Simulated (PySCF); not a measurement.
Isomers of C9H10O2.

All values: PBE0/pcSseg-1 (PySCF) at GFN2-xTB geometries, gas phase, one conformer each.

Problem. Rank by the highest IAO charge on any atom, highest value first.
A. `[O:1]=[CH:2][O:3][CH2:4][C@@H:5]1[CH2:6][C:7]12[CH:8]=[CH:9][CH:10]=[CH:11]2` with O1–C2–O3–C4 1°, C2–O3–C4–C5 90°, O3–C4–C5–C6 -91°
B. `[CH2:1]=[CH:2][C@@H:3]1[CH:4]=[CH:5][CH:6]=[C:7]1[O:8][C:9]([CH3:10])=[O:11]` with C1–C2–C3–C4 -129°, C6–C7–O8–C9 151°, C7–O8–C9–C10 177°
C. `[CH3:1][CH2:2][c:3]1[cH:4][cH:5][cH:6][c:7]([CH:8]=[O:9])[c:10]1[OH:11]` with C1–C2–C3–C4 94°, C6–C7–C8–O9 180°, C7–C10–O11–H 0°
D. `[CH3:1][CH2:2][O:3][C:4](=[O:5])[c:6]1[cH:7][cH:8][cH:9][cH:10][cH:11]1` with C1–C2–O3–C4 82°, C2–O3–C4–O5 2°, O3–C4–C6–C7 176°
E. `[O:1]=[CH:2][c:3]1[cH:4][cH:5][c:6]([CH:7]2[CH2:8][CH2:9][CH2:10]2)[o:11]1` with O1–C2–C3–C4 0°, C5–C6–C7–C8 129°, C6–C7–C8–C9 133°, C7–C8–C9–C10 -13°, C8–C9–C10–C7 13°, C6–C7–C10–C9 -133°
F. `[CH3:1][O:2][c:3]1[cH:4][cH:5][c:6]([C:7]([CH3:8])=[O:9])[cH:10][cH:11]1` with C1–O2–C3–C4 180°, C5–C6–C7–C8 0°

Solution. B (+0.534 e), D (+0.510 e), A (+0.403 e), F (+0.378 e), C (+0.362 e), E (+0.228 e).

Problem. Rank by the highest Hirshfeld charge on any atom, highest value first.
A. `[O:1]=[CH:2][c:3]1[cH:4][cH:5][c:6]([CH:7]2[CH2:8][CH2:9][CH2:10]2)[o:11]1` with O1–C2–C3–C4 0°, C5–C6–C7–C8 129°, C6–C7–C8–C9 133°, C7–C8–C9–C10 -13°, C8–C9–C10–C7 13°, C6–C7–C10–C9 -133°
B. `[CH2:1]=[CH:2][CH2:3][O:4][c:5]1[cH:6][cH:7][c:8]([OH:9])[cH:10][cH:11]1` with C1–C2–C3–O4 -148°, C2–C3–O4–C5 70°, C3–O4–C5–C6 0°, C7–C8–O9–H 1°
C. `[CH3:1][O:2][C:3](=[O:4])[c:5]1[cH:6][cH:7][cH:8][c:9]([CH3:10])[cH:11]1` with C1–O2–C3–O4 0°, O2–C3–C5–C6 0° (methyl 3-methylbenzoate)
D. `[CH3:1][CH2:2][c:3]1[cH:4][cH:5][cH:6][c:7]([CH:8]=[O:9])[c:10]1[OH:11]` with C1–C2–C3–C4 94°, C6–C7–C8–O9 180°, C7–C10–O11–H 0°
E. `[CH3:1][O:2][c:3]1[cH:4][cH:5][c:6]([C:7]([CH3:8])=[O:9])[cH:10][cH:11]1` with C1–O2–C3–C4 180°, C5–C6–C7–C8 0°
F. `[CH2:1]=[CH:2][C@@H:3]1[CH:4]=[CH:5][CH:6]=[C:7]1[O:8][C:9]([CH3:10])=[O:11]` with C1–C2–C3–C4 -129°, C6–C7–O8–C9 151°, C7–O8–C9–C10 177°

Solution. F (+0.225 e), C (+0.204 e), B (+0.177 e), E (+0.156 e), D (+0.133 e), A (+0.096 e).

Problem. Rank by dipole moment, lowest first.
A. `[CH3:1][O:2][c:3]1[cH:4][cH:5][c:6]([C:7]([CH3:8])=[O:9])[cH:10][cH:11]1` with C1–O2–C3–C4 180°, C5–C6–C7–C8 0°
B. `[CH3:1][O:2][C:3](=[O:4])[c:5]1[cH:6][cH:7][c:8]([CH3:9])[cH:10][cH:11]1` with C1–O2–C3–O4 0°, O2–C3–C5–C6 180°
C. `[CH3:1][CH2:2][c:3]1[cH:4][cH:5][cH:6][c:7]([CH:8]=[O:9])[c:10]1[OH:11]` with C1–C2–C3–C4 94°, C6–C7–C8–O9 180°, C7–C10–O11–H 0°
D. `[CH2:1]=[CH:2][C:3]1=[CH:4][C:5]([C:6](=[O:7])[O:8][CH3:9])=[CH:10][CH2:11]1` with C1–C2–C3–C4 180°, C4–C5–C6–O7 180°, C5–C6–O8–C9 180°
E. `[O:1]=[C:2]1[CH2:3][CH2:4][C@@H:5]([c:6]2[cH:7][cH:8][cH:9][o:10]2)[CH2:11]1` with C4–C5–C6–C7 85°, O1–C2–C3–C4 -172°, C2–C3–C4–C5 -29°, C3–C4–C5–C6 -82°, C4–C5–C11–C2 -32°
F. `[CH3:1][O:2][C:3](=[O:4])[c:5]1[cH:6][cH:7][cH:8][c:9]([CH3:10])[cH:11]1` with C1–O2–C3–O4 0°, O2–C3–C5–C6 0° (methyl 3-methylbenzoate)

Solution. D (1.53 D), F (1.72 D), B (2.27 D), E (2.51 D), C (2.78 D), A (3.32 D).

All values together:

```json
{"SMILES": "O=COC[C@@H]1CC12C=CC=C2", "μ (D)": "1.65", "HOMO (eV)": "-6.36", "LUMO (eV)": "-0.77", "lowest IAO charge (e)": "-0.455 (O)", "highest IAO charge (e)": "+0.403 (C)", "lowest Hirshfeld charge (e)": "-0.247 (O)", "highest Hirshfeld charge (e)": "+0.178 (C)"}
{"SMILES": "COC(=O)c1cccc(C)c1", "μ (D)": "1.72", "HOMO (eV)": "-7.27", "LUMO (eV)": "-1.29", "lowest IAO charge (e)": "-0.475 (O)", "highest IAO charge (e)": "+0.510 (C)", "lowest Hirshfeld charge (e)": "-0.257 (O)", "highest Hirshfeld charge (e)": "+0.204 (C)"}
{"SMILES": "COc1ccc(C(C)=O)cc1", "μ (D)": "3.32", "HOMO (eV)": "-6.79", "LUMO (eV)": "-1.35", "lowest IAO charge (e)": "-0.479 (C)", "highest IAO charge (e)": "+0.378 (C)", "lowest Hirshfeld charge (e)": "-0.240 (O)", "highest Hirshfeld charge (e)": "+0.156 (C)"}
{"SMILES": "CCc1cccc(C=O)c1O", "μ (D)": "2.78", "HOMO (eV)": "-6.79", "LUMO (eV)": "-1.97", "lowest IAO charge (e)": "-0.465 (O)", "highest IAO charge (e)": "+0.362 (H)", "lowest Hirshfeld charge (e)": "-0.210 (O)", "highest Hirshfeld charge (e)": "+0.133 (H)"}
{"SMILES": "C=CCOc1ccc(O)cc1", "μ (D)": "2.56", "HOMO (eV)": "-5.91", "LUMO (eV)": "-0.35", "lowest IAO charge (e)": "-0.482 (O)", "highest IAO charge (e)": "+0.361 (H)", "lowest Hirshfeld charge (e)": "-0.194 (O)", "highest Hirshfeld charge (e)": "+0.177 (H)"}
{"SMILES": "COC(=O)c1ccc(C)cc1", "μ (D)": "2.27", "HOMO (eV)": "-7.29", "LUMO (eV)": "-1.23", "lowest IAO charge (e)": "-0.476 (O)", "highest IAO charge (e)": "+0.509 (C)", "lowest Hirshfeld charge (e)": "-0.258 (O)", "highest Hirshfeld charge (e)": "+0.202 (C)"}
{"SMILES": "O=Cc1ccc(C2CCC2)o1", "μ (D)": "4.56", "HOMO (eV)": "-6.84", "LUMO (eV)": "-1.69", "lowest IAO charge (e)": "-0.412 (O)", "highest IAO charge (e)": "+0.228 (C)", "lowest Hirshfeld charge (e)": "-0.244 (O)", "highest Hirshfeld charge (e)": "+0.096 (C)"}
{"SMILES": "O=C1CC[C@@H](c2ccco2)C1", "μ (D)": "2.51", "HOMO (eV)": "-6.56", "LUMO (eV)": "-0.64", "lowest IAO charge (e)": "-0.408 (O)", "highest IAO charge (e)": "+0.391 (C)", "lowest Hirshfeld charge (e)": "-0.245 (O)", "highest Hirshfeld charge (e)": "+0.171 (C)"}
{"SMILES": "CCOC(=O)c1ccccc1", "μ (D)": "1.89", "HOMO (eV)": "-7.60", "LUMO (eV)": "-1.34", "lowest IAO charge (e)": "-0.477 (O)", "highest IAO charge (e)": "+0.510 (C)", "lowest Hirshfeld charge (e)": "-0.250 (O)", "highest Hirshfeld charge (e)": "+0.206 (C)"}
{"SMILES": "C=C[C@@H]1C=CC=C1OC(C)=O", "μ (D)": "1.64", "HOMO (eV)": "-6.22", "LUMO (eV)": "-0.87", "lowest IAO charge (e)": "-0.475 (C)", "highest IAO charge (e)": "+0.534 (C)", "lowest Hirshfeld charge (e)": "-0.236 (O)", "highest Hirshfeld charge (e)": "+0.225 (C)"}
{"SMILES": "C=CC1=CC(C(=O)OC)=CC1", "μ (D)": "1.53", "HOMO (eV)": "-6.21", "LUMO (eV)": "-1.70", "lowest IAO charge (e)": "-0.473 (O)", "highest IAO charge (e)": "+0.509 (C)", "lowest Hirshfeld charge (e)": "-0.263 (O)", "highest Hirshfeld charge (e)": "+0.200 (C)"}
```

Conformers: `[O:1]=[CH:2][O:3][CH2:4][C@@H:5]1[CH2:6][C:7]12[CH:8]=[CH:9][CH:10]=[CH:11]2` with O1–C2–O3–C4 1°, C2–O3–C4–C5 90°, O3–C4–C5–C6 -91°; `[CH3:1][O:2][C:3](=[O:4])[c:5]1[cH:6][cH:7][cH:8][c:9]([CH3:10])[cH:11]1` with C1–O2–C3–O4 0°, O2–C3–C5–C6 0°; `[CH3:1][O:2][c:3]1[cH:4][cH:5][c:6]([C:7]([CH3:8])=[O:9])[cH:10][cH:11]1` with C1–O2–C3–C4 180°, C5–C6–C7–C8 0°; `[CH3:1][CH2:2][c:3]1[cH:4][cH:5][cH:6][c:7]([CH:8]=[O:9])[c:10]1[OH:11]` with C1–C2–C3–C4 94°, C6–C7–C8–O9 180°, C7–C10–O11–H 0°; `[CH2:1]=[CH:2][CH2:3][O:4][c:5]1[cH:6][cH:7][c:8]([OH:9])[cH:10][cH:11]1` with C1–C2–C3–O4 -148°, C2–C3–O4–C5 70°, C3–O4–C5–C6 0°, C7–C8–O9–H 1°; `[CH3:1][O:2][C:3](=[O:4])[c:5]1[cH:6][cH:7][c:8]([CH3:9])[cH:10][cH:11]1` with C1–O2–C3–O4 0°, O2–C3–C5–C6 180°; `[O:1]=[CH:2][c:3]1[cH:4][cH:5][c:6]([CH:7]2[CH2:8][CH2:9][CH2:10]2)[o:11]1` with O1–C2–C3–C4 0°, C5–C6–C7–C8 129°, C6–C7–C8–C9 133°, C7–C8–C9–C10 -13°, C8–C9–C10–C7 13°, C6–C7–C10–C9 -133°; `[O:1]=[C:2]1[CH2:3][CH2:4][C@@H:5]([c:6]2[cH:7][cH:8][cH:9][o:10]2)[CH2:11]1` with C4–C5–C6–C7 85°, O1–C2–C3–C4 -172°, C2–C3–C4–C5 -29°, C3–C4–C5–C6 -82°, C4–C5–C11–C2 -32°; `[CH3:1][CH2:2][O:3][C:4](=[O:5])[c:6]1[cH:7][cH:8][cH:9][cH:10][cH:11]1` with C1–C2–O3–C4 82°, C2–O3–C4–O5 2°, O3–C4–C6–C7 176°; `[CH2:1]=[CH:2][C@@H:3]1[CH:4]=[CH:5][CH:6]=[C:7]1[O:8][C:9]([CH3:10])=[O:11]` with C1–C2–C3–C4 -129°, C6–C7–O8–C9 151°, C7–O8–C9–C10 177°; `[CH2:1]=[CH:2][C:3]1=[CH:4][C:5]([C:6](=[O:7])[O:8][CH3:9])=[CH:10][CH2:11]1` with C1–C2–C3–C4 180°, C4–C5–C6–O7 180°, C5–C6–O8–C9 180°.

Run times: 11 timed runs behind this (PBE0/pcSseg-1 NMR shielding; inputs of 21 atoms) needed 36 to 89 s of wall time each (median 53 s), on one thread of Arm Neoverse V1 (where recorded). Some hosts were shared with other jobs.
